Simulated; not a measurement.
Stepwise reaction of `[CH3][Y]([CH3])[F]` with hydrogen fluoride, as a gas-phase model of exchange steps in deposition or etching. ΔE in kJ/mol.

Calculated with an electronic-structure code (gas phase, PBE0-D4/def2-TZVP geometries, no zero-point term in ΔE). CCSD(T)/CBS is the MP2 limit (def2-TZVPP, def2-QZVPP) plus CCSD(T) − MP2 in def2-TZVPP, frozen cores. This one scheme is used for every species. DFT in def2-TZVPP. B3LYP here is the variant with VWN-RPA as its local correlation; programs differ in this. def2 core potentials past Kr. For Y outer-core shells are correlated without core-valence functions, which leaves a few kJ/mol of doubt a bond.

| step | reaction | PBE-D4 | B3LYP-D4 | ωB97M-V | CCSD(T)/CBS |
| --- | --- | --- | --- | --- | --- |
| 1 | `[CH3][Y]([CH3])[F]` + H–F → `[CH3][Y]([F])[F]` + CH₄ | -259.4 | -268.8 | -264.4 | -258.3 |

(1) Give the row of step 2, `[CH3][Y]([F])[F]` + H–F → `[F][Y]([F])[F]` + CH₄. (Estimate.)

(2) By hand: ΔE of the 2 steps together at CCSD(T)/CBS.

Results:

(1) The calculation gave: 
```json
{"step": "2", "reaction": "`[CH3][Y]([F])[F]` + H–F → `[F][Y]([F])[F]` + CH₄", "PBE-D4": "-255.6", "B3LYP-D4": "-264.6", "ωB97M-V": "-259.2", "CCSD(T)/CBS": "-254.6"}
```

(2) (-258.3) + (-254.6) = -512.9 kJ/mol, or -256.4 kJ/mol a step.

In ΔE the steps differ by no more than 3.7 kJ/mol. All are downhill at CCSD(T)/CBS. PBE-D4 differs from CCSD(T)/CBS by -1.1 to -1.0 kJ/mol a step. Isolated molecules leave out the surface, adducts and barriers. Largest T1 diagnostic: 0.015.

Wall-clock times of runs on species here (2 to 10 atoms): PBE-D4/def2-TZVPP single point (5 runs), 0.2 to 2.6 s each on 2 to 4 threads; CCSD(T)/def2-QZVPP single point (2 runs), 0.75 to 4.8 s each on 2 threads; MP2/def2-QZVPP single point (3 runs), 4.7 to 14 s each on 2 to 4 threads; CCSD(T)/def2-TZVPP single point (5 runs), 0.25 to 90 s each on 2 to 4 threads. The processor was Intel Xeon Platinum 8259CL (where recorded). Some hosts were shared, and the program was a development build.
